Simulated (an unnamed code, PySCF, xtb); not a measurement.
Energy difference 3 R1 → 2 P1, each structure at its B3LYP-D3(BJ)/def2-TZVP stationary point, reached from a drawn start (curvature not checked).
R1, O2Si2 (charge 0, multiplicity 1, Z-matrix in Å and degrees):
```
O
Si 1 1.6993
Si 1 1.6993 2 92.72
O 2 1.6993 1 87.28 3 0.00
```
P1: O3Si3 (SMILES [o+]1[si-][o+][si-][o+][si-]1), charge 0, multiplicity 1.

| level | reaction energy (kJ/mol) | minus CCSD(T)/CBS(cc-pV(T+d)Z, cc-pV(Q+d)Z) |
|---|---|---|
| GFN1-xTB | -613.5 | -337.1 |
| GFN2-xTB | -498.8 | -222.4 |
| HF/cc-pV(D+d)Z | -322.5 | -46.1 |
| HF/cc-pV(T+d)Z | -301.3 | -24.9 |
| HF/cc-pV(Q+d)Z | -302.1 | -25.7 |
| PBE-D3(BJ)/def2-TZVPP | -270.8 | 5.6 |
| BLYP/def2-TZVPP | -267.0 | 9.4 |
| BLYP-D3(BJ)/def2-TZVPP | -311.0 | -34.6 |
| BLYP-D4/def2-TZVPP | -314.3 | -37.9 |
| revPBE-D3(BJ)/def2-TZVPP | -270.3 | 6.0 |
| revPBE-D4/def2-TZVPP | -280.8 | -4.4 |
| r2SCAN-D3(BJ)/def2-TZVPP | -286.3 | -10.0 |
| r2SCAN-D4/def2-TZVPP | -286.2 | -9.8 |
| B97M-V/def2-TZVPP | -289.6 | -13.2 |
| B3LYP/def2-TZVPP | -279.6 | -3.2 |
| B3LYP-D3(BJ)/def2-TZVPP | -316.4 | -40.0 |
| PBE0/def2-TZVPP | -263.6 | 12.8 |
| PBE0-D3(BJ)/def2-TZVPP | -281.5 | -5.1 |
| PBE0-D4/def2-TZVPP | -283.2 | -6.8 |
| BHLYP/def2-TZVPP | -298.1 | -21.7 |
| BHLYP-D3(BJ)/def2-TZVPP | -329.6 | -53.2 |
| BHLYP-D4/def2-TZVPP | -331.2 | -54.8 |
| CAM-B3LYP/def2-TZVPP | -290.4 | -14.0 |
| CAM-B3LYP-D3(BJ)/def2-TZVPP | -310.1 | -33.7 |
| wB97M-V/def2-TZVPP | -277.5 | -1.1 |
| B2PLYP/def2-TZVPP | -275.2 | 1.2 |
| B2PLYP-D3(BJ)/def2-TZVPP | -295.0 | -18.6 |
| B2PLYP-D4/def2-TZVPP | -291.2 | -14.8 |
| MP2/cc-pV(D+d)Z | -277.8 | -1.4 |
| MP2/cc-pV(Q+d)Z | -267.9 | 8.5 |
| SCS-MP2/cc-pV(D+d)Z | -275.3 | 1.1 |
| SCS-MP2/cc-pV(T+d)Z | -267.3 | 9.1 |
| SCS-MP2/cc-pV(Q+d)Z | -265.8 | 10.6 |
| CCSD/cc-pV(D+d)Z | -289.2 | -12.8 |
| CCSD/cc-pV(T+d)Z | -282.0 | -5.6 |
| CCSD/cc-pV(Q+d)Z | -281.1 | -4.7 |
| CCSD(T)/cc-pV(D+d)Z | -284.2 | -7.8 |
| CCSD(T)/cc-pV(T+d)Z | -278.4 | -2.0 |
| CCSD(T)/cc-pV(Q+d)Z | -277.6 | -1.2 |
| CCSD(T)/CBS(cc-pV(T+d)Z, cc-pV(Q+d)Z) | -276.4 | 0.0 |

 The comparison column counts from a level with limits of its own.

P less R. No zero-point or thermal terms.

Frozen-core correlation throughout. CBS: X⁻³ extrapolation of the correlation energy, Hartree–Fock from the larger set.

Run with the unnamed code (Gaussian basis) for Hartree–Fock, density functionals and correlated methods; PySCF for the D3/D4 terms; xtb for the GFN methods. No computed number here is a measurement.

The unnamed code is a program for electronic structure.
